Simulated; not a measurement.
Cf, 98 electrons, occupied as [Rn] 5f10 7s1 7p1 (not the ground configuration). Calculated with a radial shooting solver on a logarithmic mesh with Libxc functionals: non-relativistic Kohn-Sham, BLYP, spin-unpolarised, spherical densities, point nucleus; relativity is left out, which matters for an element this heavy.

Normalised radial functions P(r) = r R(r), r in bohr:

| r | 7s |
|---|---|
| 0.002325 | 0.0197 |
| 0.00275 | 0.0223 |
| 0.003253 | 0.0250 |
| 0.003848 | 0.0277 |
| 0.004552 | 0.0302 |
| 0.005385 | 0.0325 |
| 0.00637 | 0.0341 |
| 0.007475 | 0.0348 |
| 0.008842 | 0.0341 |
| 0.01046 | 0.0317 |
| 0.01237 | 0.0269 |
| 0.01464 | 0.0195 |
| 0.01731 | 0.0091 |
| 0.02048 | -0.0040 |
| 0.02423 | -0.0190 |
| 0.02866 | -0.0343 |
| 0.0339 | -0.0475 |
| 0.04011 | -0.0552 |
| 0.04744 | -0.0539 |
| 0.05612 | -0.0408 |
| 0.06639 | -0.0155 |
| 0.07853 | 0.0184 |
| 0.0929 | 0.0528 |
| 0.1099 | 0.0754 |
| 0.13 | 0.0740 |
| 0.1538 | 0.0425 |
| 0.1819 | -0.0132 |
| 0.2152 | -0.0726 |
| 0.2546 | -0.1068 |
| 0.3011 | -0.0921 |
| 0.3562 | -0.0258 |
| 0.4214 | 0.0665 |
| 0.4985 | 0.1393 |
| 0.5897 | 0.1494 |
| 0.6975 | 0.0813 |
| 0.8251 | -0.0415 |
| 0.9761 | -0.1677 |
| 1.155 | -0.2434 |
| 1.366 | -0.2350 |
| 1.603 | -0.1452 |
| 1.896 | 0.0126 |
| 2.243 | 0.1967 |
| 2.653 | 0.3651 |
| 3.139 | 0.4842 |
| 3.713 | 0.5353 |
| 4.392 | 0.5181 |
| 5.195 | 0.4445 |
| 6.146 | 0.3373 |
| 7.27 | 0.2248 |
| 8.6 | 0.1301 |
| 10.17 | 0.0644 |
| 12.03 | 0.0268 |
| 14.24 | 0.0091 |
| 16.84 | 0.0025 |
| 19.92 | 0.0005 |

7s: eigenvalue -3.747 eV, 6 radial nodes at r = 0.0195, 0.0719, 0.175, 0.374, 0.783, 1.87 bohr, <r> = 4.53 bohr, 90 % of the charge inside 6.65 bohr.

Timing: the run behind this took 0.16 s of wall time on one thread (processor not recorded).
